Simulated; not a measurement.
Reaction (ligand exchange at the Al–Br bond): `[F][AlH][Br]` + `CNC` → `C[N](C)[AlH][F]` + HBr

Isolated molecules relaxed with PBE0-D4/def2-TZVP; ΔE leaves out vibrations. CBS: MP2 limit from def2 TZ/QZ plus the TZ coupled-cluster correction, frozen cores. Functionals use def2-TZVPP. For Br outer-core shells are correlated without core-valence functions, which leaves a few kJ/mol of doubt a bond. Scalar relativity is left out up to krypton. One conformer a species, not always the lowest.

```json
{"species": "`[F][AlH][Br]`", "CAM-B3LYP-D4 energy (Eh)": "-2917.33521"}
{"species": "`CNC`", "CAM-B3LYP-D4 energy (Eh)": "-135.14666"}
{"species": "`C[N](C)[AlH][F]`", "CAM-B3LYP-D4 energy (Eh)": "-477.57348"}
{"species": "HBr", "CAM-B3LYP-D4 energy (Eh)": "-2574.88422"}
```

Work out ΔE.

ΔE = (-477.57348) + (-2574.88422) − (-2917.33521) − (-135.14666) = 0.02417 Eh = +63.5 kJ/mol. CCSD(T)/CBS gives +69.5 kJ/mol.

What do rigid-rotor, harmonic-oscillator terms from PBE0-D4/def2-TZVP frequencies (298.15 K, 1 bar) make of the CCSD(T)/CBS value? (Best estimate.)

The calculation gave: ΔZPE = -13.1 kJ/mol, ΔH = +59.0 kJ/mol, ΔS = -23 J/(mol·K), ΔG = +65.9 kJ/mol.

Largest T1 diagnostic among the species: 0.012.

From BLYP to BHLYP (50 % exact exchange), in def2-TZVPP and without D4, ΔE moves by +8.7 kJ/mol. At CCSD(T), def2-SVP lies −8.5 kJ/mol from the extrapolated value and def2-TZVPP −5.2 kJ/mol. Leaving LDA and LC-ωPBE aside and taking each functional with its dispersion term where it has one, the values, not all of them listed here, spread over 15.0 kJ/mol, from BLYP-D4 to PBE-QIDH. LDA lies −12.4 kJ/mol from PBE without D4.

Wall times of runs on species here (2 to 12 atoms): LC-wPBE/def2-TZVPP single point, 0.55 s on 2 threads; PBE0-D4/def2-TZVPP single point (4 runs), 0.5 to 2.5 s each on 2 to 4 threads; B3LYP-D4/def2-TZVPP single point (4 runs), 0.55 to 4.1 s each on 2 to 4 threads; PBE0-D4/def2-TZVP vibrational analysis (4 runs), 3.5 s to 2.2 min each on 2 to 4 threads. They ran on AMD EPYC 7R13 or Arm Neoverse V2 (where recorded). Some hosts were shared with other jobs. The program was a development build.
